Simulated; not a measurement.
A set of 12 reactions (substitution), with CCSD(T)/CBS values in kJ/mol:

| reaction | ΔE |
| --- | --- |
| `FCC(F)=C(F)F` + `N=CO` → `O/C=N/CF` + `FC=C(F)F` | 13.1 |
| `BN[SiH](C)C` + `OB[SiH3]` → `COB[SiH3]` + `BN[SiH2]C` | 94.7 |
| `C=CCI` + HBr → `BrCI` + `C=C` | 46.0 |
| `CC#CC#CC` + CH₃OH → `CC#COC` + `C#CC` | 99.5 |
| `C=C(O)SC` + `OC=S` → `C=C(O)OC=S` + CH₃SH | 26.8 |
| `C[SiH2]C(O)F` + H–F → `C[SiH2]C(F)F` + H₂O | 10.3 |
| `BB(C)Cl` + `NCS[SiH3]` → `CNCS[SiH3]` + `BBCl` | 68.6 |
| `FCNC[SiH3]` + `OCO` → `OCOC[SiH3]` + `NCF` | 21.6 |
| `[CH3][GeH]([F])[Cl]` + `C[S][Hf]([OH])([F])[Cl]` → `C[O][Hf]([F])([Cl])[S]C` + `[F][GeH2][Cl]` | 94.6 |
| `C[SiH](F)[SnH3]` + `O[SiH2]N[SiH](O)F` → `CN([SiH2]O)[SiH](O)F` + `F[SiH2][SnH3]` | 96.0 |
| `FCC1=C(F)N1` + `BNC` → `BN(C)CF` + `FC1=CN1` | 9.1 |
| `C[SiH2]C(O)F` + `O[SiH](F)[SeH]` → `C[Se][SiH](O)F` + `OC(F)[SiH3]` | 53.7 |

Gas-phase electronic energies from the program, PBE0-D4/def2-TZVP geometries. CBS: MP2 limit from def2 TZ/QZ plus the TZ coupled-cluster correction, frozen cores. This one scheme is used for every species. DFT in def2-TZVPP. B3LYP here is the variant with VWN-RPA as its local correlation; programs differ in this. Elements past krypton have def2 core potentials. For Br, Ge, Hf, I, Se, Sn outer-core shells are correlated without core-valence functions, which leaves a few kJ/mol of doubt a bond. Scalar relativity is left out up to krypton. Each species was taken in one conformer, which may not be the lowest.

Problem. Give the mean, mean absolute and largest difference (level minus CCSD(T)/CBS, kJ/mol) for: PBE-D4, PBE0-D4, B3LYP-D4, ωB97X-V, ωB97M-V, PBE, PBE0, B3LYP, HF/def2-TZVPP, MP2/def2-TZVPP, CCSD/def2-TZVPP, CCSD(T)/def2-TZVPP, MP2/def2-QZVPP, HF/CBS(def2). (An estimate is asked.)

Solution. The program gave:
```json
{"level": "PBE-D4", "mean": "-0.2", "mean absolute": "4.2", "largest": "13.8"}
{"level": "PBE0-D4", "mean": "0.1", "mean absolute": "3.0", "largest": "9.4"}
{"level": "B3LYP-D4", "mean": "-2.8", "mean absolute": "5.0", "largest": "-9.4"}
{"level": "ωB97X-V", "mean": "-4.1", "mean absolute": "4.5", "largest": "-12.9"}
{"level": "ωB97M-V", "mean": "-1.6", "mean absolute": "2.8", "largest": "-10.4"}
{"level": "PBE", "mean": "-0.3", "mean absolute": "4.8", "largest": "15.9"}
{"level": "PBE0", "mean": "0.0", "mean absolute": "3.6", "largest": "11.1"}
{"level": "B3LYP", "mean": "-3.1", "mean absolute": "6.0", "largest": "12.4"}
{"level": "HF/def2-TZVPP", "mean": "-7.7", "mean absolute": "8.4", "largest": "-23.5"}
{"level": "MP2/def2-TZVPP", "mean": "1.9", "mean absolute": "2.3", "largest": "9.6"}
{"level": "CCSD/def2-TZVPP", "mean": "-2.7", "mean absolute": "3.0", "largest": "-8.5"}
{"level": "CCSD(T)/def2-TZVPP", "mean": "-2.2", "mean absolute": "2.5", "largest": "-6.4"}
{"level": "MP2/def2-QZVPP", "mean": "3.1", "mean absolute": "3.3", "largest": "11.5"}
{"level": "HF/CBS(def2)", "mean": "-7.8", "mean absolute": "8.5", "largest": "-22.9"}
```

The largest T1 diagnostic in the set is 0.018, for `OC=S` (customary mark 0.02).

CCSD(T)/CBS is a level of theory with its own doubt, and the functionals carry their triple-zeta basis error, so these figures describe this set and don't rank the functionals.

Wall-clock times of runs on species here (2 to 15 atoms): PBE-D4/def2-TZVPP single point (47 runs), 0.2 to 15 s each on 2 to 4 threads, plus one NVIDIA H100 GPU for 4 of the runs; B3LYP-D4/def2-TZVPP single point (47 runs), 0.25 to 17 s each on 2 to 4 threads, plus one NVIDIA H100 GPU for 4 of the runs; wB97X-V/def2-TZVPP single point (47 runs), 0.4 to 17 s each on 2 to 4 threads, plus one NVIDIA H100 GPU for 4 of the runs; CCSD(T)/def2-QZVPP single point (11 runs), 0.75 s to 9.2 min each on 2 to 4 threads, plus one NVIDIA H100 GPU for 4 of the runs; PBE0-D4/def2-TZVP relaxation (47 runs), 0.76 s to 2.6 min each on 2 to 4 threads, plus one NVIDIA H100 GPU for 5 of the runs; CCSD(T)/def2-TZVPP single point (47 runs), 0.25 s to 12 min each on 2 to 4 threads, plus one NVIDIA H100 GPU for 6 of the runs. They ran on various AMD EPYC, Arm Neoverse and Intel Xeon processors (where recorded). Some hosts and some GPUs were shared, so the times are rough. The program was a development build.
